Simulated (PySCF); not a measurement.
# The 20-electron isoelectronic series, non-relativistic

Calculated with PySCF 2.14 from differences of total energies of unrestricted determinants, without spin-orbit coupling. Each ion has its own even-tempered basis scaled to its charge (22s16p6d6f for the first); frozen: [Ne]. Ionisation energies in eV, correlation energies of the ion in mhartree.

```json
{"ion": "Ca", "configuration": "[Ar] 4s2 (1S)", "UHF": "5.117", "LDA": "6.210", "PBE": "6.070", "PBE0": "5.993", "r2SCAN": "5.813", "MP2 (outer shells)": "5.946", "E_corr MP2": "-285.2", "NIST (with spin-orbit, Breit and QED)": "6.113"}
{"ion": "Kr¹⁶⁺", "configuration": "[Ar] 3d2 (3F)", "UHF": "591.98", "LDA": "592.43", "PBE": "592.55", "PBE0": "592.75", "r2SCAN": "593.45", "MP2 (outer shells)": "592.13", "E_corr MP2": "-393.7", "NIST (with spin-orbit, Breit and QED)": "591 ± 3 (t)"}
{"ion": "Mo²²⁺", "configuration": "[Ar] 3d2 (3F)", "UHF": "1019.6", "LDA": "1019.7", "PBE": "1020.0", "PBE0": "1020.3", "r2SCAN": "1021.2", "MP2 (outer shells)": "1019.6", "E_corr MP2": "-417.4", "NIST (with spin-orbit, Breit and QED)": "1019 ± 4 (t)"}
{"ion": "Cd²⁸⁺", "configuration": "[Ar] 3d2 (3F)", "UHF": "1556.8", "LDA": "1556.5", "PBE": "1556.9", "PBE0": "1557.2", "r2SCAN": "1558.4", "MP2 (outer shells)": "1556.5", "E_corr MP2": "-438.8", "NIST (with spin-orbit, Breit and QED)": "1558 ± 4 (t)"}
{"ion": "Xe³⁴⁺", "configuration": "[Ar] 3d2 (3F)", "UHF": "2203.2", "LDA": "2202.5", "PBE": "2203.1", "PBE0": "2203.5", "r2SCAN": "2204.9", "MP2 (outer shells)": "2202.7", "E_corr MP2": "-460.1", "NIST (with spin-orbit, Breit and QED)": "2209 ± 5 (t)"}
{"ion": "Nd⁴⁰⁺", "configuration": "[Ar] 3d2 (3F)", "UHF": "2958.8", "LDA": "2957.6", "PBE": "2958.4", "PBE0": "2958.9", "r2SCAN": "2960.5", "MP2 (outer shells)": "2958.1", "E_corr MP2": "-478.7", "NIST (with spin-orbit, Breit and QED)": "2974 ± 4 (t)"}
{"ion": "Dy⁴⁶⁺", "configuration": "[Ar] 3d2 (3F)", "UHF": "3823.4", "LDA": "3821.8", "PBE": "3822.8", "PBE0": "3823.3", "r2SCAN": "3825.2", "MP2 (outer shells)": "3822.5", "E_corr MP2": "-498.6", "NIST (with spin-orbit, Breit and QED)": "3852 ± 4 (t)"}
{"ion": "Lu⁵¹⁺", "configuration": "[Ar] 3d2 (3F)", "UHF": "4627.2", "LDA": "4625.3", "PBE": "4626.4", "PBE0": "4627.0", "r2SCAN": "4629.1", "MP2 (outer shells)": "4626.1", "E_corr MP2": "-514.2", "NIST (with spin-orbit, Breit and QED)": "4673 ± 4 (t)"}
{"ion": "Os⁵⁶⁺", "configuration": "[Ar] 3d2 (3F)", "UHF": "5506.7", "LDA": "5504.4", "PBE": "5505.7", "PBE0": "5506.4", "r2SCAN": "5508.7", "MP2 (outer shells)": "5505.5", "E_corr MP2": "-529.7", "NIST (with spin-orbit, Breit and QED)": "5575 ± 5 (t)"}
{"ion": "Ra⁶⁸⁺", "configuration": "[Ar] 3d2 (3F)", "UHF": "7925.9", "LDA": "7922.8", "PBE": "7924.6", "PBE0": "7925.3", "r2SCAN": "7928.1", "MP2 (outer shells)": "7924.3", "E_corr MP2": "-565.5", "NIST (with spin-orbit, Breit and QED)": "8080 ± 50 (t)"}
{"ion": "Pu⁷⁴⁺", "configuration": "[Ar] 3d2 (3F)", "UHF": "9299.0", "LDA": "9295.3", "PBE": "9297.4", "PBE0": "9298.2", "r2SCAN": "9301.2", "MP2 (outer shells)": "9297.1", "E_corr MP2": "-588.4", "NIST (with spin-orbit, Breit and QED)": "9520 ± 90 (t)"}
{"ion": "Cf⁷⁸⁺", "configuration": "[Ar] 3d2 (3F)", "UHF": "10274.9", "LDA": "10271.0", "PBE": "10273.2", "PBE0": "10274.0", "r2SCAN": "10277.2", "MP2 (outer shells)": "10272.9", "E_corr MP2": "-595.5", "NIST (with spin-orbit, Breit and QED)": "10550 ± 120 (t)"}
{"ion": "Lr⁸³⁺", "configuration": "[Ar] 3d2 (3F)", "UHF": "11562.7", "LDA": "n/a", "PBE": "n/a", "PBE0": "n/a", "r2SCAN": "n/a", "MP2 (outer shells)": "11560.6", "E_corr MP2": "n/a", "NIST (with spin-orbit, Breit and QED)": "11910 ± 190 (t)"}
{"ion": "Bh⁸⁷⁺", "configuration": "[Ar] 3d2 (3F)", "UHF": "12647.4", "LDA": "12642.8", "PBE": "12645.4", "PBE0": "12646.3", "r2SCAN": "12649.8", "MP2 (outer shells)": "12645.1", "E_corr MP2": "-623.6", "NIST (with spin-orbit, Breit and QED)": "13070 ± 250 (t)"}
```

**Question.** Interpolate the row of Pb⁶²⁺.

**Answer.** configuration [Ar] 3d2 (3F); UHF 6661.8; LDA 6659.1; PBE 6660.7; PBE0 6661.4; r2SCAN 6663.9; MP2 (outer shells) 6660.4; E_corr MP2 -548.5; NIST (with spin-orbit, Breit and QED) 6767 ± 15 (t).

Each ion has its own basis, so a series isn't perfectly smooth.

NIST values marked (s) are semi-empirical, (t) theoretical. Open shells are high-spin determinants of the terms that Hund's rules give.

All relativistic terms are absent from the calculated values; where these lie close to NIST, scalar and spin-orbit shifts of opposite sign can cancel.
